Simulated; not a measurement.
Reactions of CH₇AlSiTe (`C[Te][AlH][SiH3]`).

Program: an electronic-structure code. Geometries: PBE0-D4/def2-TZVP. ΔE: electronic, gas phase. CCSD(T)/CBS is the MP2 limit (def2-TZVPP, def2-QZVPP) plus CCSD(T) − MP2 in def2-TZVPP, frozen cores. This one scheme is used for every species. Elements past krypton have def2 core potentials. For Te outer-core shells are correlated without core-valence functions, which leaves a few kJ/mol of doubt a bond. One conformer a species, not always the lowest.

Q: Order these by ΔE at CCSD(T)/CBS, lowest first. (Best estimate.)
A. `C[Te][AlH][SiH3]` + disilane → `C[Te][SiH2][SiH3]` + `[AlH2][SiH3]`
B. `C[Te][AlH][SiH3]` + `O[SiH2]F` → `C[Te][SiH](O)F` + `[AlH2][SiH3]`
C. `C[Te][AlH][SiH3]` + `C=N` → `C[Te]C=N` + `[AlH2][SiH3]`

A: A (+0.71 eV), B (+0.82 eV), C (+1.58 eV).

Largest T1 diagnostic: 0.013, for `[SiH3][SiH3]`.

Wall times of runs on species here: CCSD(T)/def2-TZVPP single point (8 runs), 2.5 s to 5.2 min each. They ran on 2 to 4 threads of Arm Neoverse V1 or Arm Neoverse V2 (where recorded). Some shared hosts; development build.
